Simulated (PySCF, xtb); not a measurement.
trans-dichloroethylene (C₂H₂Cl₂), SMILES Cl/C=C/Cl.

GFN2-xTB run with xtb 6.7.1 at its own geometry gives an orbital gap of 4.23 eV and a dipole moment of 0.00 D.

Geometry optimised at PBE-D3(BJ)/def2-SVP.

Problem. What does HF/def2-TZVPD in PySCF give? (An estimate is asked for; the answer gives what the named calculation found.)

Solution. gap 11.65 eV (levels -9.95 and 1.70 eV), dipole 0.00 D.
